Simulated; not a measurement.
Reactions of GaH4NO2 (`[NH2][Ga]([OH])[OH]`).

Gas-phase electronic energies from the program, PBE0-D4/def2-TZVP geometries. CBS: MP2 limit from def2 TZ/QZ plus the TZ coupled-cluster correction, frozen cores. This one scheme is used for every species. Functionals use def2-TZVPP. B3LYP here is the variant with VWN-RPA as its local correlation; programs differ in this. For Br, Ga, Ge outer-core shells are correlated without core-valence functions, which leaves a few kJ/mol of doubt a bond. Scalar relativity is left out up to krypton. Each species was taken in one conformer, which may not be the lowest.

| reaction | CCSD(T)/CBS(def2) (kJ/mol) |
| --- | --- |
| `[NH2][Ga]([OH])[OH]` + H₂ → `[OH][GaH][OH]` + NH₃ | ? |
| `[NH2][Ga]([OH])[OH]` + `BCBCC` → `C[CH2][Ga]([OH])[OH]` + `BCBN` | -94 |
| `[NH2][Ga]([OH])[OH]` + `CC(C)[SiH](F)F` → `C[CH](C)[Ga]([OH])[OH]` + `N[SiH](F)F` | -29 |
| `[NH2][Ga]([OH])[OH]` + `BC(=C)Br` → `[NH2][GaH][OH]` + `B/C(Br)=C/O` | 73 |
| `[NH2][Ga]([OH])[OH]` + `FC[SiH](S)Cl` → `[OH][Ga]([OH])[CH2]F` + `N[SiH](S)Cl` | -28 |
| `[NH2][Ga]([OH])[OH]` + `C[N](C)[GeH3]` → `C[N](C)[Ga]([NH2])[OH]` + `[OH][GeH3]` | ? |

Q: Fill in the missing values. (Best estimate.)

A: The calculation gave: `[NH2][Ga]([OH])[OH]` + H₂ → `[OH][GaH][OH]` + NH₃: +12.5 kJ/mol; `[NH2][Ga]([OH])[OH]` + `C[N](C)[GeH3]` → `C[N](C)[Ga]([NH2])[OH]` + `[OH][GeH3]`: +4.9 kJ/mol.

Largest T1 diagnostic: 0.015, for `[OH][GaH][OH]`.

Wall times of runs on species here (2 to 15 atoms): PBE0-D4/def2-TZVPP single point (19 runs), 0.05 to 12 s each on 2 to 4 threads, plus one NVIDIA H100 GPU for 3 of the runs; PBE0-D4/def2-TZVP vibrational analysis (13 runs), 0.15 s to 3.4 min each on 2 to 4 threads, plus one NVIDIA H100 GPU for one of the runs. They ran on various AMD EPYC, Arm Neoverse and Intel Xeon processors (where recorded). Some hosts and some GPUs were shared, and the program was a development build.
